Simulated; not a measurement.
Values are calculated unless marked as measured or tabulated.
Species: Bk IV. Configuration: [Rn] 5f7.5 7s0.5 (fractional occupations, a model configuration). Level of theory: scalar-relativistic Kohn-Sham, PBE, spin-polarised, spherical densities, finite nucleus; open shells are filled with parallel spins first (spin-orbit coupling, left out, can overturn this in heavy ions); Fermi nuclear charge, rms radius 5.82 fm (estimated from 0.836 A^(1/3) + 0.57 fm) (a radial shooting solver on a logarithmic mesh with Libxc functionals).

Unscreened Slater integrals over Kohn-Sham orbitals (cm^-1). They are taken over the spin-up orbitals.

integral    value
F0(7s,7s)   65973
F0(7s,5f)   82591
G3(7s,5f)  5372.7
F0(7s,6p)   79057
G1(7s,6p)  9081.1
F0(7s,6s)   81294
G0(7s,6s)  3932.4
F0(5f,5f)  176620
F2(5f,5f)   88219
F4(5f,5f)   57706
F6(5f,5f)   42398
F0(5f,6p)  139950
F2(5f,6p)   62036
G2(5f,6p)   39834
G4(5f,6p)   29696
F0(5f,6s)  160640
G3(5f,6s)   50168
F0(6p,6p)  123720
F2(6p,6p)   67898
F0(6p,6s)  134900
G1(6p,6s)   83610
F0(6s,6s)  151530

Derived for the open shells (J is the average intra-shell exchange parameter used in DFT+U). 5f: F4/F2 = 0.654, F6/F2 = 0.481, J = (286 F2 + 195 F4 + 250 F6)/6435 = 7317 cm^-1.

Run time: the run behind this took 0.37 s (wall time) on one thread (processor not recorded).
